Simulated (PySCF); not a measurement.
Isomers of C8H9NSi.

All values: PBE0/pcSseg-1 (PySCF) at GFN2-xTB geometries, gas phase, one conformer each.

Question: Rank by the lowest Hirshfeld charge on any atom, lowest value first.
A. `[CH:1]#[C:2][SiH2:3][n:4]1[cH:5][cH:6][c:7]([CH:8]=[CH2:9])[cH:10]1` with C2–Si3–N4–C5 -61°, C6–C7–C8–C9 -2°
B. `[CH3:1][C:2]#[C:3][SiH2:4][c:5]1[cH:6][cH:7][cH:8][n:9][cH:10]1` with C3–Si4–C5–C6 2°
C. `[CH:1]#[C:2][Si@@H:3]1[CH2:4][CH2:5][CH:6]=[C:7]([C:8]#[N:9])[CH2:10]1` with C2–Si3–C4–C5 -102°, Si3–C4–C5–C6 -56°, C4–C5–C6–C7 57°, C6–C7–C10–Si3 -47°
D. `[CH2:1]=[C:2]([C:3]#[C:4][CH3:5])/[CH:6]=[CH:7]\[SiH2:8][C:9]#[N:10]` with C1–C2–C6–C7 172°, C6–C7–Si8–C9 70°
E. `[CH:1]#[C:2][SiH2:3]/[C:4](=[CH:5]\[C:6]#[N:7])[C:8](=[CH2:9])[CH3:10]` with C2–Si3–C4–C5 -97°, Si3–C4–C8–C9 136°
F. `[CH:1]#[C:2][C:3](=[CH2:4])[C:5](=[CH2:6])[SiH2:7][CH2:8][C:9]#[N:10]` with C2–C3–C5–C6 2°, C3–C5–Si7–C8 180°, C5–Si7–C8–C9 179°

Answer: F (-0.239 e), C (-0.229 e), E (-0.213 e), D (-0.201 e), B (-0.179 e), A (-0.158 e).

Question: Rank by LUMO energy, highest first.
A. `[CH:1]#[C:2]/[C:3](=[CH:4]\[C:5]#[N:6])[C:7](=[CH2:8])[CH2:9][SiH3:10]` with C2–C3–C7–C8 158°, C3–C7–C9–Si10 93°
B. `[CH:1]#[C:2][SiH2:3][n:4]1[cH:5][cH:6][c:7]([CH:8]=[CH2:9])[cH:10]1` with C2–Si3–N4–C5 -61°, C6–C7–C8–C9 -2°
C. `[CH:1]#[C:2][Si@@H:3]1[CH2:4][CH2:5][CH:6]=[C:7]([C:8]#[N:9])[CH2:10]1` with C2–Si3–C4–C5 -102°, Si3–C4–C5–C6 -56°, C4–C5–C6–C7 57°, C6–C7–C10–Si3 -47°
D. `[CH:1]#[C:2][SiH2:3]/[C:4](=[CH:5]/[C:6]#[N:7])[C:8](=[CH2:9])[CH3:10]` with C2–Si3–C4–C5 98°, Si3–C4–C8–C9 -132°
E. `[CH3:1][C:2]#[C:3]/[CH:4]=[CH:5]/[C:6]([C:7]#[N:8])=[CH:9]\[SiH3:10]` with C4–C5–C6–C7 1°
F. `[CH3:1][C:2]#[C:3][SiH2:4][c:5]1[cH:6][cH:7][cH:8][n:9][cH:10]1` with C3–Si4–C5–C6 2°

Answer: B (-0.59 eV), F (-0.83 eV), C (-1.27 eV), D (-2.04 eV), E (-2.43 eV), A (-2.61 eV).

Question: Rank by the lowest IAO charge on any atom, lowest value first.
A. `[CH:1]#[C:2][Si@@H:3]1[CH2:4][CH2:5][CH:6]=[C:7]([C:8]#[N:9])[CH2:10]1` with C2–Si3–C4–C5 -102°, Si3–C4–C5–C6 -56°, C4–C5–C6–C7 57°, C6–C7–C10–Si3 -47°
B. `[CH:1]#[C:2][SiH2:3]/[C:4](=[CH:5]\[C:6]#[N:7])[C:8](=[CH2:9])[CH3:10]` with C2–Si3–C4–C5 -97°, Si3–C4–C8–C9 136°
C. `[CH:1]#[C:2][SiH2:3][n:4]1[cH:5][cH:6][c:7]([CH:8]=[CH2:9])[cH:10]1` with C2–Si3–N4–C5 -61°, C6–C7–C8–C9 -2°
D. `[CH:1]#[C:2][c:3]1[cH:4][cH:5][c:6]([NH:7][SiH3:8])[cH:9][cH:10]1` with C5–C6–N7–Si8 179°
E. `[CH2:1]=[C:2]([C:3]#[C:4][CH3:5])/[CH:6]=[CH:7]\[SiH2:8][C:9]#[N:10]` with C1–C2–C6–C7 172°, C6–C7–Si8–C9 70°
F. `[CH:1]#[C:2][C:3](=[CH2:4])[C:5](=[CH2:6])[SiH2:7][CH2:8][C:9]#[N:10]` with C2–C3–C5–C6 2°, C3–C5–Si7–C8 180°, C5–Si7–C8–C9 179°

Answer: D (-0.607 e), F (-0.575 e), A (-0.545 e), E (-0.449 e), B (-0.425 e), C (-0.347 e).

All values together:

| SMILES | μ (D) | HOMO (eV) | LUMO (eV) | lowest IAO charge (e) | highest IAO charge (e) | lowest Hirshfeld charge (e) | highest Hirshfeld charge (e) |
| --- | --- | --- | --- | --- | --- | --- | --- |
| C#CC(=C)C(=C)[SiH2]CC#N | 4.54 | -7.30 | -1.73 | -0.575 (C) | +0.773 (Si) | -0.239 (N) | +0.354 (Si) |
| CC#C[SiH2]c1cccnc1 | 3.59 | -7.27 | -0.83 | -0.440 (C) | +0.780 (Si) | -0.179 (C) | +0.351 (Si) |
| C=C(C#CC)/C=C\[SiH2]C#N | 3.38 | -6.89 | -1.83 | -0.449 (C) | +0.755 (Si) | -0.201 (N) | +0.367 (Si) |
| C#C[SiH2]/C(=C\C#N)C(=C)C | 4.38 | -7.42 | -2.09 | -0.425 (C) | +0.767 (Si) | -0.213 (N) | +0.363 (Si) |
| C#C[SiH2]n1ccc(C=C)c1 | 2.34 | -5.95 | -0.59 | -0.347 (N) | +0.921 (Si) | -0.158 (C) | +0.424 (Si) |
| CC#C/C=C/C(C#N)=C\[SiH3] | 4.38 | -6.84 | -2.43 | -0.437 (C) | +0.595 (Si) | -0.212 (N) | +0.320 (Si) |
| C#C/C(=C\C#N)C(=C)C[SiH3] | 4.29 | -7.12 | -2.61 | -0.538 (C) | +0.617 (Si) | -0.214 (N) | +0.314 (Si) |
| C#C[SiH2]/C(=C/C#N)C(=C)C | 4.07 | -7.35 | -2.04 | -0.423 (C) | +0.776 (Si) | -0.216 (N) | +0.368 (Si) |
| C#Cc1ccc(N[SiH3])cc1 | 2.36 | -5.97 | -0.59 | -0.607 (N) | +0.744 (Si) | -0.207 (N) | +0.362 (Si) |
| C#CC[SiH2]c1ccccn1 | 3.04 | -7.15 | -1.06 | -0.548 (C) | +0.786 (Si) | -0.147 (N) | +0.345 (Si) |
| C=C(C#CC)/C=C/[SiH2]C#N | 4.79 | -6.93 | -1.70 | -0.445 (C) | +0.773 (Si) | -0.200 (N) | +0.388 (Si) |
| C#C[Si@@H]1CCC=C(C#N)C1 | 4.92 | -7.54 | -1.27 | -0.545 (C) | +0.926 (Si) | -0.229 (N) | +0.395 (Si) |

Conformers: `[CH:1]#[C:2][C:3](=[CH2:4])[C:5](=[CH2:6])[SiH2:7][CH2:8][C:9]#[N:10]` with C2–C3–C5–C6 2°, C3–C5–Si7–C8 180°, C5–Si7–C8–C9 179°; `[CH3:1][C:2]#[C:3][SiH2:4][c:5]1[cH:6][cH:7][cH:8][n:9][cH:10]1` with C3–Si4–C5–C6 2°; `[CH2:1]=[C:2]([C:3]#[C:4][CH3:5])/[CH:6]=[CH:7]\[SiH2:8][C:9]#[N:10]` with C1–C2–C6–C7 172°, C6–C7–Si8–C9 70°; `[CH:1]#[C:2][SiH2:3]/[C:4](=[CH:5]\[C:6]#[N:7])[C:8](=[CH2:9])[CH3:10]` with C2–Si3–C4–C5 -97°, Si3–C4–C8–C9 136°; `[CH:1]#[C:2][SiH2:3][n:4]1[cH:5][cH:6][c:7]([CH:8]=[CH2:9])[cH:10]1` with C2–Si3–N4–C5 -61°, C6–C7–C8–C9 -2°; `[CH3:1][C:2]#[C:3]/[CH:4]=[CH:5]/[C:6]([C:7]#[N:8])=[CH:9]\[SiH3:10]` with C4–C5–C6–C7 1°; `[CH:1]#[C:2]/[C:3](=[CH:4]\[C:5]#[N:6])[C:7](=[CH2:8])[CH2:9][SiH3:10]` with C2–C3–C7–C8 158°, C3–C7–C9–Si10 93°; `[CH:1]#[C:2][SiH2:3]/[C:4](=[CH:5]/[C:6]#[N:7])[C:8](=[CH2:9])[CH3:10]` with C2–Si3–C4–C5 98°, Si3–C4–C8–C9 -132°; `[CH:1]#[C:2][c:3]1[cH:4][cH:5][c:6]([NH:7][SiH3:8])[cH:9][cH:10]1` with C5–C6–N7–Si8 179°; `[CH:1]#[C:2][CH2:3][SiH2:4][c:5]1[cH:6][cH:7][cH:8][cH:9][n:10]1` with C2–C3–Si4–C5 180°, C3–Si4–C5–C6 180°; `[CH2:1]=[C:2]([C:3]#[C:4][CH3:5])/[CH:6]=[CH:7]/[SiH2:8][C:9]#[N:10]` with C1–C2–C6–C7 177°, C6–C7–Si8–C9 -1°; `[CH:1]#[C:2][Si@@H:3]1[CH2:4][CH2:5][CH:6]=[C:7]([C:8]#[N:9])[CH2:10]1` with C2–Si3–C4–C5 -102°, Si3–C4–C5–C6 -56°, C4–C5–C6–C7 57°, C6–C7–C10–Si3 -47°.

Cost: 12 timed runs behind this (PBE0/pcSseg-1 NMR shielding; inputs of 19 atoms) needed 50 s to 1.9 min of wall time each (median 94 s), on one thread of Arm Neoverse N1 or Arm Neoverse V2. The hosts were shared, so the times are rough.
